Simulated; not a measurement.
A basis-limit estimate, worked out

An elementary step of CH₅BO₂, closed shell (CH₅BO₂ ([CH3][O][BH][OH]) → CH₃BO ([BH]1[CH2][O]1) + H₂O (still joined by a long B–O bond); B–O, C–H broken or loosened, B–C, O–H formed or tightened). “Start” and “end” are the PBE0-D4/def2-TZVP structures reached by relaxing down either side of its saddle point, with the molecules still in contact.

Program: an electronic-structure code. Basis: def2-TZVPP and def2-QZVPP. Cores are frozen in the correlated methods.

Energies in eV:

| quantity | end | start |
| --- | --- | --- |
| Hartree–Fock, triple zeta (X = 3) | -5857.36858 | -5860.71342 |
| Hartree–Fock, quadruple zeta (X = 4) | -5857.64329 | -5861.00439 |
| MP2 correlation, X = 3 | -20.99597 | -20.45270 |
| MP2 correlation, X = 4 | -22.53776 | -21.99556 |
| CCSD(T) correlation, X = 3 | -22.40144 | -21.89472 |

(1) Work out the step energy at the basis limit: extrapolate Hartree–Fock as E(X) = E∞ + A exp(−7.88 √X) and the MP2 correlation as E(X) = E∞ + B X^−2.97 (the exponents that Neese and Valeev fitted for def2-TZVPP and QZVPP), then add CCSD(T) − MP2 in triple zeta.

The T1 diagnostic stays at or below 0.014.

Results:

(1) Each step is linear, so take the differences first (end − start): Hartree–Fock 3.34484 (X = 3) and 3.36110 (X = 4); MP2 correlation -0.54327 and -0.54220; CCSD(T) correlation -0.50672.
Two points give E∞ = E(4) + w [E(4) − E(3)], with w = 1/(exp(7.88 (2 − √3)) − 1) = 0.1377 for Hartree–Fock and w = 1/((4/3)^2.97 − 1) = 0.7407 for the correlation.
Hartree–Fock: 3.36110 + 0.1377 × 0.01626 = 3.3633 eV.
MP2 correlation: -0.54220 + 0.7407 × 0.00107 = -0.5414 eV.
CCSD(T) − MP2: -0.50672 − (-0.54327) = 0.0366 eV.
Sum: 3.3633 + (-0.5414) + 0.0366 = 2.8585 eV, or 65.92 kcal/mol. Plain CCSD(T) in triple zeta gives 2.8381 eV, so the larger basis shifts the result by 0.0204 eV.

Labels in which every atom is bracketed show which atoms are joined, not bond orders.

For scale, one of the runs: CCSD(T)/def2-TZVPP, 194 basis functions, launched by `dft run in.yaml --threads 2 --pin off --events-out ev --progress --plain --max-ram 4352MiB`. Time: 45 s of wall clock on 2 CPU threads of an Intel Xeon Platinum 8259CL; the host was shared. Peak host memory: 2.4 GiB.
